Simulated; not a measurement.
**A relaxation, step by step**

CH4Cl2Zn, closed shell, PBE0-D4/def2-TZVP. Settings:

```yaml
hamiltonian: {xc: pbe0, dispersion: d4}
relax: {f_tol: 0.005, max_steps: 200}
```

Start, a step off a saddle point along its unstable mode:

```csv
atom,x (Å),y (Å),z (Å)
Zn1,-0.7453,0.2875,-0.8097
Cl2,-0.3362,-2.2686,-0.3669
Cl3,-2.1147,0.9391,-2.3009
H4,0.1275,-1.3013,0.1343
C5,0.5701,0.4949,0.6202
H6,0.0384,1.0713,1.3764
H7,1.1036,-0.3134,1.1878
H8,1.3566,1.0904,0.1589
```

```tsv
step	energy less the last (meV)	largest force component (eV/Å)
1	753.2	4.783
3	154.4	0.523
5	80.3	0.516
7	33.8	0.122
9	26.4	0.421
11	13.9	0.078
13	12.6	0.007
15	12.5	0.006
17	11.8	0.110
19	9.3	0.124
21	8.4	0.046
23 (rejected trial)	7.4	0.257
25	4.5	0.110
27	3.5	0.171
29	0.3	0.007
31	0.1	0.034
33 (rejected trial)	0.1	0.025
35	0.0	0.001
```

Step 7, positions (Å) and forces (eV/Å):

```json
{"atom": "Zn1", "x": "-0.707", "y": "0.641", "z": "-0.757", "Fx": "0.025", "Fy": "-0.009", "Fz": "0.028"}
{"atom": "Cl2", "x": "-0.577", "y": "-2.492", "z": "-0.702", "Fx": "0.097", "Fy": "0.096", "Fz": "0.122"}
{"atom": "Cl3", "x": "-2.139", "y": "0.755", "z": "-2.304", "Fx": "-0.022", "Fy": "-0.015", "Fz": "-0.025"}
{"atom": "H4", "x": "0.240", "y": "-2.283", "z": "0.268", "Fx": "-0.097", "Fy": "-0.085", "Fz": "-0.122"}
{"atom": "C5", "x": "0.598", "y": "0.812", "z": "0.660", "Fx": "0.025", "Fy": "0.018", "Fz": "0.021"}
{"atom": "H6", "x": "0.189", "y": "1.402", "z": "1.483", "Fx": "-0.015", "Fy": "-0.007", "Fz": "-0.008"}
{"atom": "H7", "x": "0.904", "y": "-0.157", "z": "1.059", "Fx": "-0.007", "Fy": "0.010", "Fz": "0.000"}
{"atom": "H8", "x": "1.491", "y": "1.322", "z": "0.292", "Fx": "-0.007", "Fy": "-0.008", "Fz": "-0.015"}
```

Step 11, positions (Å) and forces (eV/Å):

| atom | x | y | z | Fx | Fy | Fz |
| --- | --- | --- | --- | --- | --- | --- |
| Zn1 | -0.685 | 0.660 | -0.715 | 0.009 | 0.006 | 0.012 |
| Cl2 | -0.635 | -2.396 | -0.764 | 0.062 | -0.039 | 0.064 |
| Cl3 | -2.124 | 0.651 | -2.271 | 0.007 | -0.010 | 0.009 |
| H4 | 0.219 | -2.722 | 0.139 | -0.073 | 0.036 | -0.078 |
| C5 | 0.613 | 0.913 | 0.693 | -0.008 | 0.001 | 0.001 |
| H6 | 0.214 | 1.571 | 1.468 | 0.005 | -0.004 | -0.009 |
| H7 | 0.874 | -0.042 | 1.153 | -0.002 | 0.012 | 0.000 |
| H8 | 1.523 | 1.365 | 0.295 | -0.001 | -0.002 | 0.002 |

Step 17, positions (Å) and forces (eV/Å):

| atom | x | y | z | Fx | Fy | Fz |
| --- | --- | --- | --- | --- | --- | --- |
| Zn1 | -0.702 | 0.649 | -0.686 | -0.009 | 0.014 | -0.004 |
| Cl2 | -0.601 | -2.397 | -0.818 | -0.043 | 0.012 | -0.047 |
| Cl3 | -2.155 | 0.631 | -2.228 | 0.003 | -0.008 | 0.005 |
| H4 | 0.269 | -2.734 | 0.057 | 0.043 | -0.009 | 0.042 |
| C5 | 0.603 | 0.921 | 0.712 | 0.078 | 0.007 | 0.065 |
| H6 | 0.275 | 1.712 | 1.394 | 0.041 | -0.085 | -0.068 |
| H7 | 0.746 | 0.002 | 1.289 | -0.009 | 0.110 | -0.051 |
| H8 | 1.565 | 1.216 | 0.280 | -0.104 | -0.041 | 0.059 |

Last step (35):

Zn1  (-0.806, 0.642, -0.644)
Cl2  (-0.369, -2.333, -0.932)
Cl3  (-2.312, 0.670, -2.132)
H4  (0.550, -2.435, -0.045)
C5  (0.535, 0.837, 0.734)
H6  (0.609, 1.874, 1.066)
H7  (0.282, 0.217, 1.597)
H8  (1.512, 0.528, 0.356)
(Å)

Hardware: 8 CPU threads of an Intel Xeon, shared host. Wall time about 2.6 min.
